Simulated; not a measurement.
Input file:

```yaml
crystal:
  periodic: [false, false, false]
  atoms:
    - { symbol: Ta, position_ang: [0.0, 0.0, 0.0] }
    - { symbol: F, position_ang: [2.18, 0.0, 0.0] }
    - { symbol: Cl, position_ang: [0.0, 0.0, 2.47] }
    - { symbol: F, position_ang: [0.0, 0.0, -1.93] }
    - { symbol: F, position_ang: [-0.965, 1.6714, 0.0] }
    - { symbol: F, position_ang: [-0.965, -1.6714, 0.0] }
    - { symbol: H, position_ang: [3.4, 0.0, 0.0] }
magnetization:
  spin_polarized: true
  initial_magnetization: 1
basis:
  gaussian: { orbitals: def2-SVP }
hamiltonian:
  xc: pbe0
relax:
  f_tol: 0.15
  max_steps: 25
  restrain:
    - { distance: [1, 6], at: 2.12, k: 30.0 }
    - { distance: [0, 1], at: 1.93, k: 30.0 }
```

Run as:

```bash
$ dft run input.yaml --threads 4 --pin off --max-ram 5120MiB --backend cpu --events-out ev --progress --plain --runs-dir out
```

Hardware: 4 threads of Arm Neoverse V1, with other jobs on the host.

Roughly how long does this run take, and how much memory?

25 s, with a peak of 0.41 GiB, for 5 ionic steps.
